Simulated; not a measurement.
Species: B19P19H44 rod of 8 cages, charge 0, multiplicity 1, gas phase. Level: PBE-D3(BJ)/def2-SVP.  1 Ha = 27.2114 eV.

| state (all at the geometry of the parent) | total energy (Ha) |
|---|---|
| parent, N electrons | -6978.98715 |
| N − 1 electrons | -6978.77507 |
| N + 1 electrons | -6979.04603 |

The Kohn–Sham HOMO–LUMO gap of the parent is 0.89 eV, and the atom farthest from the centroid lies 8.8 Å from it.

Question: Work out the vertical ionisation energy, the vertical electron affinity and the fundamental gap. Read what the fundamental gap exceeds the Kohn–Sham gap by as a charging energy e²/C, and give C and the radius of a conducting sphere of that capacitance.

Answer: IE = E(N − 1) − E(N) = 0.21208 Ha = 5.77 eV. EA = E(N) − E(N + 1) = 0.05888 Ha = 1.60 eV. Both are measured against an electron at rest far away. Fundamental gap IE − EA = 4.17 eV. The basis has no diffuse functions, which puts the anion too high, so the affinity is too small and the gap too large. Charging energy U = 4.17 − 0.89 = 3.28 eV. C = e²/U = 0.1602 aF·eV / 3.28 eV = 0.049 aF. A sphere has C = 4πε₀R, so R = 14.40 eV·Å / U = 4.4 Å, against 8.8 Å to the farthest nucleus. The reading is a model: it holds as far as a semilocal functional adds the electron as a classical charge, and a dielectric around the species lowers U.
